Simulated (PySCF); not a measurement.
Isomers of C8H5F2N3.

All values: PBE0/pcSseg-1 (PySCF) at GFN2-xTB geometries, gas phase, one conformer each.

Task: Rank by the lowest Hirshfeld charge on any atom, lowest value first.
A. `[F:1][c:2]1[cH:3][cH:4][cH:5][c:6](-[n:7]2[n:8][cH:9][c:10]([F:11])[n:12]2)[cH:13]1` with C5–C6–N7–N8 180°
B. `[F:1][c:2]1[cH:3][cH:4][c:5](-[n:6]2[cH:7][c:8]([F:9])[n:10][n:11]2)[cH:12][cH:13]1` with C4–C5–N6–C7 180°
C. `[F:1][c:2]1[cH:3][cH:4][cH:5][cH:6][c:7]1-[n:8]1[n:9][cH:10][n:11][c:12]1[F:13]` with C6–C7–N8–N9 38°

Result: C (-0.223 e), B (-0.145 e), A (-0.130 e).

All values together:

| SMILES | μ (D) | HOMO (eV) | LUMO (eV) | lowest IAO charge (e) | highest IAO charge (e) | lowest Hirshfeld charge (e) | highest Hirshfeld charge (e) |
| --- | --- | --- | --- | --- | --- | --- | --- |
| Fc1ccc(-n2cc(F)nn2)cc1 | 3.73 | -7.24 | -1.60 | -0.264 (F) | +0.337 (C) | -0.145 (N) | +0.098 (C) |
| Fc1cccc(-n2ncc(F)n2)c1 | 0.41 | -7.15 | -1.62 | -0.265 (F) | +0.350 (C) | -0.130 (N) | +0.112 (C) |
| Fc1ccc(-n2ncnc2F)cc1 | 1.04 | -7.20 | -1.23 | -0.361 (N) | +0.463 (C) | -0.222 (N) | +0.188 (C) |
| Fc1ccccc1-n1ncnc1F | 3.69 | -7.49 | -1.29 | -0.364 (N) | +0.472 (C) | -0.223 (N) | +0.183 (C) |

Conformers: `[F:1][c:2]1[cH:3][cH:4][c:5](-[n:6]2[cH:7][c:8]([F:9])[n:10][n:11]2)[cH:12][cH:13]1` with C4–C5–N6–C7 180°; `[F:1][c:2]1[cH:3][cH:4][cH:5][c:6](-[n:7]2[n:8][cH:9][c:10]([F:11])[n:12]2)[cH:13]1` with C5–C6–N7–N8 180°; `[F:1][c:2]1[cH:3][cH:4][c:5](-[n:6]2[n:7][cH:8][n:9][c:10]2[F:11])[cH:12][cH:13]1` with C4–C5–N6–N7 170°; `[F:1][c:2]1[cH:3][cH:4][cH:5][cH:6][c:7]1-[n:8]1[n:9][cH:10][n:11][c:12]1[F:13]` with C6–C7–N8–N9 38°.

Run times: 4 timed runs behind this (PBE0/pcSseg-1 NMR shielding; inputs of 18 atoms) needed 52 to 59 s of wall time each, on one thread of Arm Neoverse V1 (where recorded). Some hosts were shared with other jobs.
